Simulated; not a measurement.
Question: The mean radii <r> (bohr) of the occupied orbitals of an atom or ion are listed with their occupations. All-electron calculation, scalar-relativistic Kohn-Sham, PBE, spin-polarised, spherical densities, point nucleus. Program: a radial shooting solver on a logarithmic mesh with Libxc functionals.

orbital  occ.      <r>
1s up       1  0.01216
1s down     1  0.01216
2s up       1  0.05104
2s down     1  0.05104
2p up       3  0.04873
2p down     3  0.04873
3s up       1   0.1320
3s down     1   0.1320
3p up       3   0.1382
3p down     3   0.1382
3d up       5   0.1262
3d down     5   0.1262
4s up       1   0.2837
4s down     1   0.2837
4p up       3   0.3093
4p down     3   0.3093
4d up       5   0.3197
4d down     5   0.3197
4f up       7   0.3100
4f down     7   0.3100
5s up       1   0.5773
5s down     1   0.5763
5p up       3   0.6546
5p down     3   0.6532
5d up       5   0.7549
5d down     5   0.7536
6s up       1    1.242
6s down     1    1.250
6p up       3    1.527
6p down     3    1.543
5f up       7    1.048
5f down     2    1.062
7p up       1    3.571

Name the element and its charge. Open shells, if any, are filled with parallel spins first.

Answer: Z = 99, einsteinium, charge +3: Es3+ in [Rn] 5f9 7p1. The 1s radius gives Z: for a bare nucleus <r> = (2 gamma + 1)/(2Z) with gamma = sqrt(1 - (Z/c)^2), 0.01203 bohr for Z = 99, and screening makes it slightly larger (0.01216 here). The occupations add up to 96, and the charge is Z minus that.

Timing: the run behind this took 0.38 s of wall time on one thread (processor not recorded).
